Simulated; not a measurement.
Results of a calculation; reference values are marked as such.
All-electron atom: the lawrencium ion Lr12+ in [Hg] 5f5 6p5 7p1 (not the ground configuration).

Code: a radial shooting solver on a logarithmic mesh with Libxc functionals. Model: scalar-relativistic Kohn-Sham, TASK exchange with Perdew-Wang LDA correlation, spin-polarised, spherical densities, finite nucleus; open shells are filled with parallel spins first (spin-orbit coupling, left out, can overturn this in heavy ions); meta-GGA in the generalised Kohn-Sham scheme; Fermi nuclear charge, rms radius 5.95 fm (estimated from 0.836 A^(1/3) + 0.57 fm).

Energy parts (hartree):
part                       energy
total                 -37446.7058
kinetic                46570.3374
electron-nucleus      -96298.3905
Hartree                12847.8657
exchange-correlation    -566.5184

Orbitals (lengths in bohr, moments of r in powers of bohr; <r^-3> diverges for s and p1/2; r(max) is where P^2 peaks):
orbital  occ.  eigenvalue (hartree)      <r>  <r^-3>    r(max)   <1/r>
1s up       1             -5666.188  0.01143       -  0.006492   153.0
1s down     1             -5666.181  0.01143       -  0.006492   153.0
2s up       1             -1118.186  0.04792       -   0.04016   36.16
2s down     1             -1118.181  0.04792       -   0.04016   36.16
2p up       3             -887.6633  0.04635   78080   0.03566   27.98
2p down     3             -887.6557  0.04635   78080   0.03566   27.98
3s up       1             -300.0151   0.1242       -    0.1148   13.15
3s down     1             -299.9482   0.1241       -    0.1148   13.15
3p up       3             -237.4824   0.1312   19860    0.1206   10.90
3p down     3             -237.4092   0.1312   19860    0.1206   10.90
3d up       5             -192.3741   0.1202    1954   0.09925   9.947
3d down     5             -192.3140   0.1202    1954   0.09924   9.948
4s up       1             -88.50586   0.2658       -    0.2543   5.772
4s down     1             -88.46192   0.2658       -    0.2544   5.770
4p up       3             -68.09013   0.2915    5570    0.2776   4.899
4p down     3             -68.05328   0.2915    5567    0.2777   4.898
4d up       5             -50.82713   0.3009   511.1    0.2799   4.411
4d down     5             -50.78337   0.3008   510.9    0.2800   4.411
4f up       7             -33.72929   0.2890   118.6    0.2380   4.068
4f down     7             -33.65845   0.2889   118.6    0.2382   4.069
5s up       1             -27.91267   0.5328       -    0.5138   2.704
5s down     1             -27.73344   0.5315       -    0.5129   2.715
5p up       3             -21.17650   0.6022    1524    0.5761   2.297
5p down     3             -20.94993   0.6007    1539    0.5749   2.305
5d up       5             -14.95688   0.6766   124.5    0.6341   1.978
5d down     5             -14.69245   0.6752   125.8    0.6321   1.985
5f up       5              -8.97036   0.7971   21.78    0.7111   1.615
6s up       1             -10.56266    1.033       -     1.003   1.326
6s down     1             -10.33770    1.044       -     1.007   1.311
6p up       3              -8.33661    1.185   430.3     1.149   1.132
6p down     2              -8.15236    1.196   416.2     1.158   1.117
7p up       1              -4.41044    2.147   138.9     2.159  0.6097

The highest occupied level is 7p up at -120.01 eV. The density falls to 0.001 e/bohr^3 at r = 3.21 bohr.

Empty levels of this run are not shown, since the potential may be unsettled where no density lies.

Cost: the calculation behind this took 0.31 s (wall time) on one thread (processor not recorded).
